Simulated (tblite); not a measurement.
Species: C2H8O2Si.
Bonds: C1–O2, O2–Si3, Si3–O4, O4–C5. Hydrogens: H6, H7, H8 on C1; H9, H10 on Si3; H11, H12, H13 on C5.

Computed with GFN2-xTB (tblite), gas phase: Langevin dynamics at 300 K from the optimised GFN2-xTB geometry, time step 0.5 fs, friction 0.01 fs⁻¹, 2000 steps. The instantaneous temperature is 2·E(kin)/(3Nk) with all 3N coordinates.

```tsv
t (fs)	T (K)	E(pot) above start (eV)	C1–O2 (Å)	O2–Si3 (Å)	Si3–O4 (Å)	O4–C5 (Å)	C1–H6 (Å)	C1–O2–Si3–O4 (°)
0	250	0.000	1.394	1.625	1.611	1.397	1.092	-176
25	150	0.236	1.400	1.650	1.615	1.388	1.104	179
50	128	0.243	1.370	1.649	1.601	1.411	1.134	174
75	159	0.331	1.363	1.702	1.598	1.418	1.103	169
100	165	0.354	1.365	1.611	1.591	1.410	1.071	173
125	246	0.355	1.453	1.668	1.625	1.417	1.102	178
150	207	0.466	1.440	1.541	1.620	1.395	1.090	171
175	164	0.503	1.445	1.634	1.635	1.368	1.063	170
200	305	0.325	1.380	1.627	1.590	1.382	1.083	163
225	201	0.417	1.369	1.650	1.614	1.420	1.110	166
250	217	0.345	1.407	1.632	1.580	1.401	1.102	167
275	280	0.222	1.409	1.637	1.628	1.409	1.106	175
300	384	0.170	1.351	1.619	1.627	1.391	1.099	177
325	200	0.604	1.377	1.653	1.639	1.335	1.085	167
350	245	0.483	1.375	1.620	1.692	1.364	1.098	163
375	304	0.341	1.402	1.616	1.606	1.382	1.097	162
400	239	0.503	1.436	1.640	1.602	1.391	1.084	167
425	276	0.538	1.400	1.568	1.616	1.415	1.057	176
450	333	0.374	1.439	1.661	1.584	1.398	1.082	-175
475	322	0.368	1.357	1.600	1.604	1.412	1.146	-175
500	266	0.522	1.402	1.646	1.651	1.404	1.108	-179
525	302	0.249	1.406	1.611	1.576	1.405	1.071	174
550	297	0.287	1.397	1.592	1.638	1.447	1.085	167
575	333	0.341	1.402	1.652	1.621	1.440	1.103	156
600	234	0.313	1.378	1.610	1.596	1.353	1.076	155
625	261	0.350	1.368	1.626	1.652	1.355	1.091	163
650	270	0.380	1.374	1.642	1.608	1.352	1.121	171
675	381	0.309	1.424	1.613	1.632	1.392	1.096	177
700	304	0.423	1.435	1.581	1.606	1.450	1.086	171
725	244	0.494	1.428	1.621	1.599	1.470	1.053	176
750	228	0.328	1.410	1.573	1.601	1.411	1.065	-178
775	186	0.433	1.384	1.651	1.640	1.370	1.101	-176
800	320	0.317	1.356	1.626	1.597	1.335	1.118	-177
825	250	0.340	1.381	1.651	1.666	1.365	1.137	-175
850	323	0.425	1.377	1.628	1.635	1.353	1.133	-177
875	275	0.395	1.385	1.648	1.621	1.407	1.080	178
900	319	0.277	1.395	1.591	1.623	1.440	1.064	169
925	296	0.351	1.420	1.637	1.562	1.423	1.128	164
950	198	0.367	1.412	1.594	1.574	1.457	1.125	161
975	196	0.337	1.403	1.627	1.578	1.461	1.110	166
1000	291	0.298	1.405	1.652	1.614	1.420	1.085	174
```

Q: From 500 fs on, how do temperature and potential energy compare with equipartition?

A: The mean temperature of these 21 frames is 275 K against the target 300 K, and the mean potential energy 0.36 eV against 33 × kT/2 = 0.43 eV for 33 classical harmonic modes. For 13 atoms in a canonical ensemble the temperature itself scatters by T·√(2/(3N)) = 68 K; here its standard deviation is 48 K. The whole run lasts only 10 friction times of 100 fs, so these averages carry a wide statistical error.

Q: What are the kinetic and total energies of the listed frame with the highest potential energy?

A: The one at 325 fs, 0.604 eV above the start. Its kinetic energy is 3NkT/2 = 0.336 eV at 200 K, so the sum is 0.94 eV; over the listed frames the sum runs from 0.42 to 1.00 eV, since the thermostat adds and removes energy.

Q: How much do the listed bonds fluctuate from 500 fs on?

A: 
```
  bond  at the start (Å)  mean (Å)  standard deviation (Å)
 C1–O2             1.394     1.397                   0.020
O2–Si3             1.625     1.622                   0.024
Si3–O4             1.611     1.614                   0.027
 O4–C5             1.397     1.405                   0.041
 C1–H6             1.092     1.097                   0.024
```

The motion is classical and holds no zero-point motion.

The cost below is that of the whole dynamics run. The run took 15 s wall on Intel Xeon at 2.70 GHz, one thread, shared host with 64 logical CPUs at a one-minute load of 62, and the process peaked at 0.18 GiB of memory.
